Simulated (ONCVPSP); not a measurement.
# Pseudopotentials across the periodic table

Generated with ld1.x 7.5 (TM, RRKJ, ultrasoft, PAW), atompaw 4.2 or ONCVPSP 4.0.1. The cutoff is in Ry: for ld1.x and atompaw files where the sum of valence levels is converged to 10 mRy in a Bessel basis, for ONCV files where the hardest occupied wave has 1 mHa per electron of residual kinetic energy. The error is the largest all-electron minus pseudo excitation energy over each file’s own four to seven test configurations (ionisations up to +4, promotions, holes and added fractions of an electron), all of which were solved. The labels leave out finer settings (local radius, basis sizes, second energies), which also bear on the numbers. Spin-polarised tests are not counted. The rows are a selection from randomly drawn settings: files with unsolved tests, undetermined cutoffs or missed reference levels are left out.

A true bound ghost makes a file unfit for plane-wave use even where its test errors are small: the radial tests pick states by their node count and pass the ghost by.

| element | potential | cutoff (Ry) | largest error (meV) | bound ghosts |
| --- | --- | --- | --- | --- |
| N | ONCV, LDA (Perdew-Wang 92), scalar-relativistic, rc 0.80/1.65/1.30 (spd), local smoothed, core correction no, reference 2s1.5 2p3.5, qcut 7.3/7.5/8.7, projectors 1/2/2 | 58 | +1156 | none |
| O | ONCV, LDA (Perdew-Wang 92), non-relativistic, rc 0.95/1.60/1.45 (spd), local smoothed, core correction yes, reference 2s1.75 2p4.25, qcut 7.2/9.5/7.5, projectors 2/1/1 | 58 | +256 | none |
| Mg | ONCV, LDA (Perdew-Zunger), scalar-relativistic, rc 2.20/2.05/1.80 (spd), local smoothed, core correction yes, reference 3s0.5, qcut 2.4/4/6.3, projectors 2/3/1 | 19 | -47 | none |
| In | ONCV, PBE, scalar-relativistic, rc 2.15/2.25 (sp), local s, core correction yes, reference 5s2, qcut 2.4/3.6, projectors 0/2 | 57 | +88 | none |
| Sn | ONCV, PBE, scalar-relativistic, rc 1.70/2.20/1.15 (spd), local smoothed, core correction yes, reference 4d10 5s1.75 5p2.25, qcut 3.2/4.4/9.3, projectors 1/1/2 | 83 | -14 | s, p |
| Ba | ONCV, PW91, fully relativistic, rc 2.80/2.65/2.50 (spd), local smoothed, core correction yes, reference 5s2 5p6 6s2, qcut 4/6.1/2.1, projectors 2/2/2 | 18 | -3.5 | none |
| La | ONCV, LDA (Perdew-Wang 92), scalar-relativistic, rc 2.85/2.20/3.25/3.45 (spdf), local smoothed, core correction no, reference 5s2 5p6 5d2 6s1, qcut 3.4/6.1/5.2/3.2, projectors 2/2/1/2 | 24 | -1.7 | none |

Fill in the row for Cm: ONCV, PBEsol, scalar-relativistic, rc 1.85/1.85/2.75/1.45 (spdf), local smoothed, core correction yes, reference 5f6 6s2 6p6 6d2 7s2, qcut 4.9/3.5/4/12.2, projectors 2/2/2/3.

cutoff 127 Ry, largest error -165 meV, bound ghosts: s, p.

Time and hardware: 8 timed runs behind this took 2.3 to 12 s of wall time each (median 3.5 s), on one thread (processor not recorded).
